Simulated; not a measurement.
Q: Numerical settings for the uranium ion U44+, [Kr] 4d10 4f2. All-electron calculation, scalar-relativistic Kohn-Sham, PBE, spin-polarised, spherical densities, finite nucleus; open shells are filled with parallel spins first (spin-orbit coupling, left out, can overturn this in heavy ions); Fermi nuclear charge, rms radius 5.8571 fm. Program: a radial shooting solver on a logarithmic mesh with Libxc functionals. The defaults (mesh step 0.008 in ln r, mesh end at 40 bohr or more with all orbitals vanishing there, Anderson mixing 0.5 over 9 steps, a residual threshold with the energy settled to 1e-9 hartree or 1e-11 of itself, here a cap of 97 iterations) give E = -26748.664 hartree and 4f at -2098.9 eV in 14 iterations. Run on one thread of a shared host, so times are rough (Arm Neoverse N1): 0.26 s of CPU time, 0.26 s wall, 14 iterations on 2189 mesh points. One setting is changed at a time: mesh step in ln r 0.08; mesh step in ln r 0.05; mesh step in ln r 0.03; residual threshold 1e-05; residual threshold 1e-16; mixing 2.5; linear mixing, mixing 1; linear mixing, mixing 0.5; mixing history 2; iteration cap 3. Which runs fail to converge, and which converge to a wrong energy?

A: Not converged within the cap: mesh step in ln r 0.08; residual threshold 1e-16; iteration cap 3. No run marked as converged misses the energy by more than 1 mhartree.
